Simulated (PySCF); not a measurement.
Isomers of C2H4OS. Isolated molecules, 0 K electronic values unless said otherwise. One relaxed conformer stands for each flexible species; it need not be the lowest. Strings in code marks are SMILES. All members: neutral, multiplicity 1. Level: PBE-D3(BJ)/def2-TZVP // r2SCAN-D4/def2-TZVP (PySCF). Delta-SCF ions had no search for a lower state.  The removal energy is E(N − 1 electrons) − E(N electrons) at the parent's geometry; ε(HOMO) is measured against the vacuum level.

```csv
species,−ε(HOMO) (eV),vertical ionisation energy (Delta-SCF) (eV)
"`O/C=C/S` (H–O–C–C torsion -180°, C–C–S–H torsion 0°)",4.69,7.83
`C1OCS1`,5.35,8.65
`CC(O)=S` (S–C–O–H torsion 0°),5.51,withheld
`COC=S` (C–O–C–S torsion 0°),5.53,9.06
"`O/C=C\S` (H–O–C–C torsion 0°, C–C–S–H torsion -99°)",5.79,9.02
```

Q: Fit vertical ionisation energy (Delta-SCF) = a + b·x to the 4 complete rows by least squares, with x = −ε(HOMO) in eV. Give a, b and the rms residual, and predict the withheld value.

A: Means of the 4 rows: x̄ = 5.34, ȳ = 8.64 eV. Σ(x − x̄)² = 0.6612 and Σ(x − x̄)(y − ȳ) = 0.7774, so b = 1.176 and a = ȳ − b·x̄ = 2.360 eV. The rms residual is 0.125 eV. At x = 5.51 the line gives 8.84 eV. The run for `CC(O)=S` (S–C–O–H torsion 0°) gave 8.99 eV, so the line is off by 0.15 eV, within twice the rms residual.

Codes: PySCF.
